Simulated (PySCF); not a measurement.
A side-by-side comparison of computed properties.

First species: C6H7NO2.
Structure used (GFN2-xTB), in Å, numbered top down from 1:
```xyz
16
C6H7NO2 angstrom
C     -2.5717    0.0349   -0.0333
N     -1.3496   -0.7182   -0.0663
C     -0.1141   -0.1625    0.0233
C      0.1600    1.1017    0.4392
O      1.4193    1.5854    0.5724
C      2.4343    0.7894    0.2659
C      2.3010   -0.4776   -0.1820
C      0.9962   -1.0664   -0.3508
O      0.7714   -2.1953   -0.7737
H     -2.6384    0.7544   -0.8585
H     -2.6436    0.5825    0.9086
H     -3.4127   -0.6512   -0.0973
H     -1.3355   -1.6066   -0.5525
H     -0.5828    1.8340    0.7098
H      3.3906    1.2728    0.4096
H      3.1679   -1.0684   -0.4259
```

Second species: C6H7NO2.
Atom-mapped SMILES: `[NH2:1][C:2](=[O:3])[C@@:4]12[CH2:5][C@@H:6]1[C@@H:7]2[CH:8]=[O:9]` (hydrogens: H10, H11 on N1; H12, H13 on C5; H14 on C6; H15 on C7; H16 on C8)

Levels: PBE0/def2-SVPD for dipole moment, HOMO energy, LUMO energy, HOMO–LUMO gap, static isotropic polarisability and electronic spatial extent ⟨r²⟩ about the centre of nuclear charge; TDDFT PBE0/def2-SVPD for lowest singlet excitation; TDA PBE0/def2-SVPD for lowest triplet excitation (Tamm–Dancoff); GFN2-xTB for rotational constant A and rotational constant C. Geometries: GFN2-xTB. Each species is one conformer at its optimised geometry, gas phase, non-relativistic unless stated; the electronic structure was computed with PySCF and density fitting.

Dipoles, sizes and rotational constants follow the conformer. The torsions of the flexible species, by atom-mapped SMILES:
- `[CH3:1][NH:2][c:3]1[cH:4][o:5][cH:6][cH:7][c:8]1=[O:9]`: C1–N2–C3–C4 15°
- `[NH2:1][C:2](=[O:3])[C@@:4]12[CH2:5][C@@H:6]1[C@@H:7]2[CH:8]=[O:9]`: N1–C2–C4–C5 173°, C6–C7–C8–O9 155°, H–N1–C2–O3 4°, H–N1–C2–O3 172°

| property | column X | column Y |
| --- | --- | --- |
| dipole moment | 1.15 D | 3.17 D |
| HOMO energy | -7.33 eV | -6.11 eV |
| LUMO energy | -1.16 eV | -1.15 eV |
| HOMO–LUMO gap | 6.17 eV | 4.96 eV |
| lowest singlet excitation | 4.09 eV | 4.22 eV |
| lowest triplet excitation (Tamm–Dancoff) | 3.47 eV | 3.00 eV |
| static isotropic polarisability | 80.9 au | 87.6 au |
| electronic spatial extent ⟨r²⟩ about the centre of nuclear charge | 1243 bohr² | 1155 bohr² |
| rotational constant A | 3.005 GHz | 2.689 GHz |
| rotational constant C | 0.912 GHz | 0.982 GHz |

Which column belongs to which species?

Column X is the second species and column Y the first. The first has 16 atoms and 66 electrons, the second 16 and 66.

How does each property change from the first species to the second?

dipole moment -2.02 D; HOMO energy -1.22 eV; LUMO energy -0.01 eV; HOMO–LUMO gap +1.21 eV; lowest singlet excitation -0.13 eV; lowest triplet excitation (Tamm–Dancoff) +0.47 eV; static isotropic polarisability -6.7 au; electronic spatial extent ⟨r²⟩ about the centre of nuclear charge +88 bohr²; rotational constant A +0.316 GHz; rotational constant C -0.070 GHz.

On the first: The principal polarisabilities are 53.8, 97.6 and 111.3 au; their mean is the isotropic value. The dipole matches unit charges of opposite sign 0.66 Å apart (1 e·Å = 4.8032 D).

On the second: The polarisability is 11.99 Å³ as a volume (1 au = 0.148185 Å³), or 1.23 au for each of the 66 electrons. The dipole equals about 3.8 × 10⁻³⁰ C·m (1 D = 3.33564 × 10⁻³⁰ C·m).

Run times: of two timed runs behind this (TDDFT PBE0/def2-SVPD; inputs of 16 atoms), the shorter took 46 s of wall time and the longer 52 s, on one thread of Arm Neoverse V1 or Arm Neoverse V2. The hosts were shared, so the times are rough.
